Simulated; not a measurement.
`NC1=C[SiH2]O1` and `BC1=C[SiH2]O1` differ in one atom or group.

PBE0-D4/def2-TZVP geometries, multiplicity 1. Each molecule was computed in one conformer, which needn't be the lowest.

```json
{"property": "HOMO–LUMO gap (PBE/def2-TZVPP) / eV", "`NC1=C[SiH2]O1`": "4.12"}
{"property": "HOMO–LUMO gap (B3LYP/def2-TZVPP) / eV", "`NC1=C[SiH2]O1`": "5.70"}
{"property": "size of the dipole moment (B3LYP/def2-TZVPP) / D", "`NC1=C[SiH2]O1`": "2.04"}
{"property": "HOMO–LUMO gap (PBE0/def2-TZVPP) / eV", "`NC1=C[SiH2]O1`": "6.15"}
{"property": "LUMO energy (ωB97M-V/def2-TZVPP) / eV", "`NC1=C[SiH2]O1`": "1.72"}
{"property": "LUMO energy (PBE/def2-TZVPP) / eV", "`NC1=C[SiH2]O1`": "-0.82"}
```

(1) Give the same properties after the change, and the shifts. (An estimate is asked.)

Answers

(1) The program gave:
| property | `BC1=C[SiH2]O1` | shift |
| --- | --- | --- |
| HOMO–LUMO gap (PBE/def2-TZVPP) / eV | 2.69 | -1.43 |
| HOMO–LUMO gap (B3LYP/def2-TZVPP) / eV | 4.35 | -1.35 |
| size of the dipole moment (B3LYP/def2-TZVPP) / D | 1.80 | -0.24 |
| HOMO–LUMO gap (PBE0/def2-TZVPP) / eV | 4.77 | -1.38 |
| LUMO energy (ωB97M-V/def2-TZVPP) / eV | -0.57 | -2.29 |
| LUMO energy (PBE/def2-TZVPP) / eV | -3.50 | -2.68 |

With PBE0 the HOMO falls by 1.25 eV and the LUMO falls by 2.62 eV, so the gap narrows by about 1.37 eV. PBE moves the HOMO by -1.26 eV and ωB97M-V by -1.26 eV. Dipoles are sizes alone; their direction can turn.

B3LYP here is the variant with VWN-RPA as its local correlation; programs differ in this.

Positive LUMOs are unbound, so they and the gaps depend on the basis.

Wall times of runs on species here (10 atoms): PBE0-D4/def2-TZVPP single point (2 runs), 1.8 to 2.9 s each; B97M-V/def2-TZVPP single point (2 runs), 4.8 to 5.5 s each; wB97M-V/def2-TZVPP single point (2 runs), 6 to 8.5 s each; PBE0-D4/def2-TZVP relaxation (2 runs), 16 to 22 s each; PBE0-D4/def2-TZVP vibrational analysis (2 runs), 84 s to 2.3 min each. They ran on 2 to 4 threads of AMD EPYC 9R45 or virtual AMD Turin. The hosts were shared, and the program was a development build.
